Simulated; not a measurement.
Program: an electronic-structure code. Geometries: PBE0-D4/def2-TZVP. ΔE: electronic, gas phase. CCSD(T)/CBS is the MP2 limit (def2-TZVPP, def2-QZVPP) plus CCSD(T) − MP2 in def2-TZVPP, frozen cores. DFT in def2-TZVPP. B3LYP here is the variant with VWN-RPA as its local correlation; programs differ in this. HSE06 is defined as in plane-wave codes. For Se outer-core shells are correlated without core-valence functions, which leaves a few kJ/mol of doubt a bond. Scalar relativity is left out up to krypton. Each species was taken in one conformer, which may not be the lowest.

Reaction (substitution at a C–O bond): `COCOC=O` + `P[SeH]` → `C[Se]P` + `O=COCO`

```tsv
level	ΔE (kcal/mol)	difference from CCSD(T)/CBS
LDA (SPW92)	-11.7	1.4
PBE-D4	-12.7	0.4
revPBE-D4	-13.1	0.0
BLYP-D4	-11.8	1.3
r2SCAN-D4	-12.3	0.8
B97M-V	-11.5	1.6
PBE0-D4	-12.6	0.5
B3LYP-D4	-11.6	1.5
r2SCANh-D4	-12.4	0.7
r2SCAN0-D4	-12.4	0.7
BHLYP-D4	-11.3	1.8
CAM-B3LYP-D4	-10.7	2.4
ωB97X-V	-11.4	1.7
ωB97M-V	-12.1	1.0
PBE-QIDH	-13.2	-0.1
PBE	-12.3	0.8
revPBE	-12.3	0.8
BLYP	-10.8	2.3
r2SCAN	-12.3	0.8
PBE0	-12.3	0.8
r2SCANh	-12.3	0.8
r2SCAN0	-12.3	0.8
HSE06	-12.3	0.8
BHLYP	-10.5	2.6
CAM-B3LYP	-10.3	2.8
LC-ωPBE	-11.9	1.2
RPA@PBE/def2-TZVPP	-11.4	1.7
HF/def2-SVP	-6.7	6.4
MP2/def2-SVP	-10.1	3.0
CCSD/def2-SVP	-7.8	5.3
CCSD(T)/def2-SVP	-8.2	4.9
HF/def2-TZVPP	-9.1	4.0
SCS-MP2/def2-TZVPP	-12.9	0.2
CCSD/def2-TZVPP	-12.0	1.1
CCSD(T)/def2-TZVPP	-12.6	0.5
HF/def2-QZVPP	-9.0	4.1
MP2/def2-QZVPP	-14.7	-1.6
SCS-MP2/def2-QZVPP	-13.2	-0.1
HF/CBS(def2)	-9.0	4.1
MP2/CBS(def2)	-14.9	-1.8
CCSD(T)/CBS	-13.1	0
```

Largest T1 diagnostic among the species: 0.015.

In def2-TZVPP, CCSD(T) changes the Hartree–Fock value by −3.6 kcal/mol (the triples alone add −0.6 kcal/mol) and MP2 changes it by −5.4 kcal/mol. The D4 term adds −0.8 kcal/mol with B3LYP and −0.3 kcal/mol with PBE0; it sums over pairs of atoms, weighted by their polarisabilities, and B3LYP, whose exchange is more repulsive, gets the larger term.

CCSD(T)/CBS has its own doubt, a few kJ/mol and more with outer-core shells, so smaller differences from it don't rank the levels.

Wall-clock times of runs on species here (5 to 12 atoms): revPBE-D4/def2-TZVPP single point (4 runs), 1.2 to 3.9 s each; PBE0-D4/def2-TZVPP single point (4 runs), 1.6 to 6 s each; r2SCAN-D4/def2-TZVPP single point (4 runs), 2.8 to 8.5 s each; CCSD(T)/def2-SVP single point (4 runs), 1.2 to 11 s each; wB97M-V/def2-TZVPP single point (4 runs), 6 to 18 s each; PBE0-D4/def2-TZVP vibrational analysis (4 runs), 38 s to 4.2 min each. They ran on 2 to 4 threads of Arm Neoverse V1 or Intel Xeon Platinum 8259CL (where recorded). Some hosts were shared with other jobs. The program was a development build.
